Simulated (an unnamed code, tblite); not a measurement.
Forces on CrCl octafluoroporphyrin (C20H4ClCrF8N4) at its PBE-D4/def2-SVP geometry. The state is a quartet with charge 0.

The xTB rows come from tblite. Single mean-field runs in def2-SVP are fitted with def2-universal-jkfit.

GFN2-xTB (tblite), largest force 0.75 eV/Å:

```xyz
38
positions Å, forces eV/Å
F     3.289    1.075   -4.250   -0.039   -0.006    0.040
C     2.480    1.340   -3.229   -0.392    0.354    0.510
C     2.040    2.558   -2.770   -0.004   -0.730    0.107
F     2.312    3.774   -3.233   -0.026   -0.043    0.026
C     1.187    2.294   -1.633    0.060   -0.144    0.036
C     0.540    3.286   -0.899    0.007   -0.048    0.026
C    -0.278    3.037    0.201   -0.002   -0.110    0.112
N    -0.578    1.797    0.730   -0.410    0.479    0.010
C    -1.433    2.019    1.792    0.137    0.016   -0.077
C    -2.004    1.044    2.607    0.044   -0.015   -0.030
C    -1.783   -0.324    2.461    0.119   -0.087   -0.050
N    -0.985   -0.925    1.507   -0.515   -0.275    0.226
C    -1.074   -2.286    1.720    0.034    0.149    0.038
C    -0.440   -3.279    0.976    0.020    0.051   -0.003
C     0.393   -3.029   -0.112    0.095    0.122   -0.045
N     0.718   -1.787   -0.622   -0.047   -0.511   -0.356
C     1.548   -2.011   -1.703   -0.039   -0.010    0.145
C     2.105   -1.037   -2.529   -0.020    0.017    0.051
C     1.897    0.332   -2.373   -0.025    0.096    0.128
N     1.125    0.935   -1.399    0.063    0.241   -0.584
C     1.769   -3.430   -1.866   -0.438    0.092    0.597
F     2.539   -3.962   -2.809   -0.032    0.036    0.024
C     1.053   -4.061   -0.878    0.209    0.636   -0.289
F     0.951   -5.361   -0.622   -0.012    0.057   -0.002
C    -1.934   -2.550    2.852    0.039    0.733   -0.076
F    -2.203   -3.766    3.317    0.014    0.042   -0.036
C    -2.373   -1.332    3.311    0.426   -0.354   -0.485
F    -3.178   -1.067    4.335    0.027    0.005   -0.050
C    -1.660    3.437    1.950    0.467   -0.090   -0.565
F    -2.426    3.969    2.897    0.021   -0.034   -0.036
C    -0.944    4.069    0.962   -0.170   -0.639    0.314
F    -0.838    5.369    0.709    0.001   -0.058   -0.007
H     0.685    4.331   -1.206   -0.090   -0.555    0.154
H    -2.669    1.374    3.417    0.341   -0.175   -0.439
H    -0.607   -4.326    1.266    0.076    0.555   -0.163
H     2.748   -1.369   -3.355   -0.353    0.176    0.429
Cr   -0.121   -0.008   -0.093    0.217    0.013    0.168
Cl   -1.853   -0.131   -1.431    0.199    0.014    0.154
```

r2SCAN-D4/def2-SVP (unnamed code), largest force 0.38 eV/Å:

```
F -0.228 0.065 0.287
C -0.039 0.145 0.035
C 0.055 -0.129 -0.060
F -0.083 -0.338 0.135
C 0.018 -0.018 -0.030
C 0.008 0.006 0.004
C -0.027 0.007 0.025
N -0.072 0.281 0.129
C 0.004 0.040 -0.015
C 0.003 0.001 0.006
C -0.010 -0.037 0.005
N -0.128 -0.144 0.251
C -0.030 0.016 0.022
C 0.004 -0.003 0.007
C 0.015 -0.003 -0.041
N 0.134 -0.277 -0.073
C -0.010 -0.041 0.002
C 0.006 0.000 0.003
C 0.000 0.039 -0.006
N 0.196 0.147 -0.209
C -0.080 -0.077 0.115
F -0.214 0.157 0.257
C 0.092 0.044 -0.117
F 0.021 0.368 -0.066
C -0.054 0.129 0.066
F 0.078 0.338 -0.139
C 0.040 -0.147 -0.037
F 0.225 -0.065 -0.291
C 0.074 0.075 -0.105
F 0.211 -0.155 -0.264
C -0.085 -0.049 0.116
F -0.025 -0.369 0.063
H -0.030 -0.202 0.059
H 0.128 -0.063 -0.158
H 0.031 0.203 -0.057
H -0.126 0.065 0.159
Cr -0.026 -0.004 -0.019
Cl -0.076 -0.005 -0.058
```

PBE0-D4/def2-SVP (unnamed code), largest force 0.78 eV/Å:

```
F -0.450 0.138 0.564
C -0.006 0.281 -0.018
C 0.147 -0.157 -0.175
F -0.157 -0.670 0.259
C -0.001 -0.284 0.025
C -0.003 -0.106 0.040
C -0.080 -0.242 0.122
N -0.248 0.691 0.264
C 0.172 -0.015 -0.223
C 0.079 -0.034 -0.078
C 0.150 -0.146 -0.188
N -0.397 -0.360 0.564
C -0.006 0.283 -0.029
C 0.027 0.109 -0.021
C 0.073 0.248 -0.134
N 0.257 -0.690 -0.249
C -0.174 0.014 0.213
C -0.058 0.037 0.095
C -0.155 0.148 0.190
N 0.411 0.359 -0.563
C -0.089 -0.224 0.143
F -0.425 0.301 0.513
C 0.179 -0.018 -0.222
F 0.048 0.722 -0.138
C -0.143 0.157 0.183
F 0.149 0.670 -0.266
C 0.009 -0.283 0.017
F 0.442 -0.139 -0.571
C 0.086 0.222 -0.132
F 0.419 -0.298 -0.523
C -0.170 0.013 0.223
F -0.056 -0.723 0.132
H -0.038 -0.259 0.076
H 0.165 -0.081 -0.202
H 0.041 0.260 -0.072
H -0.160 0.083 0.204
Cr -0.032 -0.005 -0.024
Cl -0.001 0.000 0.000
```

Wall-clock times with 38 atoms in the input: PBE0-D4/def2-SVP single point in the unnamed code, 12 s on one NVIDIA H100 GPU, with 2 threads; r2SCAN-D4/def2-SVP single point in the unnamed code, 12 s on one NVIDIA H100 GPU, with 2 threads. They ran on 2 threads of AMD EPYC 7R13, plus one NVIDIA H100 GPU. Each time covers all that its run computed. The hosts and some GPUs were shared, and the unnamed code was a development build.
